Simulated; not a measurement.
A set of 12 reactions (substitution), with CCSD(T)/CBS values in kJ/mol:

| reaction | ΔE |
| --- | --- |
| `C/C(Cl)=C\O` + `CC(C)B(O)O` → `COB(O)C(C)C` + `O/C=C\Cl` | 56.2 |
| `C[SiH2]F` + `[NH2][Al]([F])[Br]` → `C[NH][Al]([F])[Br]` + `F[SiH3]` | 95.1 |
| `FC#C[CH2][GeH3]` + HCl → `Cl[CH2][GeH3]` + `C#CF` | 48.4 |
| `BC(Cl)CC` + `S[SiH2][GeH3]` → `CS[SiH2][GeH3]` + `BC(C)Cl` | 12.6 |
| `BCBC` + `[OH][SnH3]` → `C[O][SnH3]` + `BCB` | 109.6 |
| `[F][Zn][CH]1CO1` + H₂S → `SC1CO1` + `[F][ZnH]` | 15.1 |
| `[SiH3]O[CH2][ZnH]` + HCl → `Cl[CH2][ZnH]` + `O[SiH3]` | -44.7 |
| `N=C(S)CO` + `NCS` → `NCSCO` + `N=CS` | 8.4 |
| `C=C[SiH](Cl)C=C` + `BO` → `BOC=C` + `C=C[SiH2]Cl` | 73.3 |
| `CC[O][In]([F])[F]` + `O=C(O)C(F)(F)F` → `COC(=O)C(F)(F)F` + `C[O][In]([F])[F]` | 58.2 |
| `BrCBr` + HI → `BrCI` + HBr | -13.8 |
| `N=C(Br)CO` + `[SH][GeH3]` → `OC[S][GeH3]` + `N=CBr` | 52.6 |

Gas-phase electronic energies from the program, PBE0-D4/def2-TZVP geometries. CBS: MP2 limit from def2 TZ/QZ plus the TZ coupled-cluster correction, frozen cores. This one scheme is used for every species. Double bonds are as drawn, so ΔE can hold a change between cis and trans. Functionals use def2-TZVPP. B3LYP here is the variant with VWN-RPA as its local correlation; programs differ in this. def2 core potentials past Kr. For Br, Ge, I, In, Sn outer-core shells are correlated without core-valence functions, which leaves a few kJ/mol of doubt a bond. Scalar relativity is left out up to krypton. One conformer a species, not always the lowest. Close contacts that the SMILES don't draw, and that count in the energies: Cl···B 2.13 Å in `BC(Cl)CC`; Cl···B 2.13 Å in `BC(C)Cl`.

**Question.** Give the mean, mean absolute and largest difference (level minus CCSD(T)/CBS, kJ/mol) for: PBE-D4, B3LYP-D4, B2PLYP, r2SCAN, PBE0, HF/def2-TZVPP, MP2/def2-TZVPP, SCS-MP2/def2-TZVPP, CCSD(T)/def2-TZVPP, MP2/def2-QZVPP, SCS-MP2/def2-QZVPP, HF/CBS(def2), MP2/CBS(def2), CCSD/CBS(def2). (Best estimate.)

**Answer.** The calculation gave: 
```csv
level,mean,mean absolute,largest
PBE-D4,-1.6,3.9,-9.6
B3LYP-D4,-2.8,5.0,-9.0
B2PLYP,-1.7,3.4,-9.1
r2SCAN,-0.4,3.6,-10.3
PBE0,-0.6,3.3,-11.4
HF/def2-TZVPP,-4.8,7.7,-16.6
MP2/def2-TZVPP,2.6,2.6,6.2
SCS-MP2/def2-TZVPP,-0.4,2.5,-5.9
CCSD(T)/def2-TZVPP,0.7,2.9,5.8
MP2/def2-QZVPP,2.1,2.7,5.8
SCS-MP2/def2-QZVPP,-0.7,1.1,-3.5
HF/CBS(def2),-5.1,7.8,-17.2
MP2/CBS(def2),1.8,3.6,6.9
CCSD/CBS(def2),0.1,0.7,1.4
```

The largest T1 diagnostic in the set is 0.018, for `[F][ZnH]` (customary mark 0.02).

CCSD(T)/CBS is a level of theory with its own doubt, and the functionals carry their triple-zeta basis error, so these figures describe this set and don't rank the functionals.

Wall times of runs on species here (2 to 18 atoms): PBE-D4/def2-TZVPP single point (47 runs), 0.2 to 6 s each on 2 to 4 threads, plus one NVIDIA H100 GPU for 4 of the runs; B3LYP-D4/def2-TZVPP single point (47 runs), 0.25 to 12 s each on 2 to 4 threads, plus one NVIDIA H100 GPU for 4 of the runs; PBE0-D4/def2-TZVP relaxation (47 runs), 0.6 s to 1.8 min each on 2 to 4 threads, plus one NVIDIA H100 GPU for 4 of the runs; PBE0-D4/def2-TZVP vibrational analysis (38 runs), 1.5 s to 4.4 min each on 2 to 4 threads, plus one NVIDIA H100 GPU for one of the runs. They ran on various AMD EPYC, Arm Neoverse and Intel Xeon processors (where recorded). Some hosts and some GPUs were shared, so the times are rough. The program was a development build.
